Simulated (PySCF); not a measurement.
Isomers of C6H10Se, from PBE0-D3(BJ)/def2-SVP geometry optimisation, gas phase (PySCF). One conformer each, no zero-point energy, no frequencies.

Task: Which isomer lies lower at this level?
A. `[CH2:1]=[C:2]([Se:3][CH3:4])[CH:5]1[CH2:6][CH2:7]1` with C1–C2–Se3–C4 -6°, C1–C2–C5–C6 -148°: A = 3287, B = 1309, C = 1019 MHz, dipole 0.62 D
B. `[CH:1]#[C:2][C@@H:3]([CH2:4][CH3:5])[CH2:6][SeH:7]` with C2–C3–C4–C5 -61°, C2–C3–C6–Se7 61°, C3–C6–Se7–H 71°: A = 3298, B = 795.5, C = 673.4 MHz, dipole 1.72 D

Result: A. That is `C[Se]C(C1CC1)=C`, 13.7 kcal/mol below the other.

```
             SMILES                                       mapped SMILES       E (Eh)  relative (kcal/mol)  relative (kJ/mol)  dipole (D)
    C=C([Se]C)C1CC1  [CH2:1]=[C:2]([Se:3][CH3:4])[CH:5]1[CH2:6][CH2:7]1  -2635.13884                  0.0                0.0        0.62
C#C[C@@H](CC)C[SeH]  [CH:1]#[C:2][C@@H:3]([CH2:4][CH3:5])[CH2:6][SeH:7]  -2635.11704                 13.7               57.2        1.72
```

As drawn, the lower has a three-membered ring and a C=C bond outside aromatic rings, which the higher lacks; the higher has a C≡C bond, which the lower lacks.

Of two timed runs behind this (PBE0-D3(BJ)/def2-SVP geometry optimisation; inputs of 17 atoms), the shorter took 70 s of wall time and the longer 83 s, on one thread of Arm Neoverse V2 (where recorded). Some hosts were shared, so the times are rough.
